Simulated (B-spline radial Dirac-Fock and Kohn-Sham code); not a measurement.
**Internal conversion coefficients of Bh at 200 keV**

Z = 107 (bohrium), transition energy 200 keV. Model: a Dirac-Hartree-Slater potential of the neutral atom with a Latter tail (no hole, which puts coefficients of high multipoles low close above an edge), finite nucleus with surface currents. Program: an atomic code on a B-spline grid. Subshells that would emit electrons below 1 keV are left out.

Input of the calculation (task.json; shells as n, l, electrons):

```json
{"items": [{
  "Z": 107,
  "q": 0,
  "cfg": [[1, 0, 2], [2, 0, 2], [2, 1, 6], [3, 0, 2], [3, 1, 6], [3, 2, 10], [4, 0, 2], [4, 1, 6], [4, 2, 10], [4, 3, 14], [5, 0, 2], [5, 1, 6], [5, 2, 10], [5, 3, 14], [6, 0, 2], [6, 1, 6], [6, 2, 5], [7, 0, 2]],
  "A": 270,
  "rrms": 5.9733,
  "do": "conversion",
  "gamma": [200],
  "edges": {"K": 169848.57, "L1": 33858.15, "L2": 32959.16, "L3": 24494.35, "M1": 8979.95, "M2": 8538.05, "M3": 6507.88, "M4": 5802.91, "M5": 5435.11, "N1": 2505.92, "N2": 2291.13, "N3": 1720.78, "N4": 1381.06, "N5": 1284.08, "N6": 835.7, "N7": 807.5, "O1": 620.22, "O2": 526.19, "O3": 368.4, "O4": 229.86, "O5": 206.8, "P1": 103.26, "P2": 71.61}
}]}
```

Launch: `python xray2_run.py task.json out`

```
subshell  electron energy (keV)        E2      E4        M1    M4    M5
       K                  30.15     0.108  0.0882      9.49  14.6  9.23
      L1                 166.14     0.155    10.2      1.97   176   750
      L2                 167.04      1.13     113     0.351  43.0   215
      L3                 175.51     0.389    25.3   0.00491   376  3100
      M1                 191.02    0.0488    4.17     0.487  66.6   335
      M2                 191.46     0.324    39.5    0.0981  16.5  92.1
      M3                 193.49     0.120    8.41   0.00142   143  1320
      M4                 194.20   0.00223    2.61  8.54e-05  3.73  43.4
      M5                 194.56  0.000705    1.71  4.27e-05  6.51   137
   total                             2.48     229      12.6   947  6850
```

Task: For a pure E4 transition, what fraction of decays emits a photon?

Result: 1/(1 + α) = 0.00435 with the total α = 229; the total includes the outer subshells that are not listed.
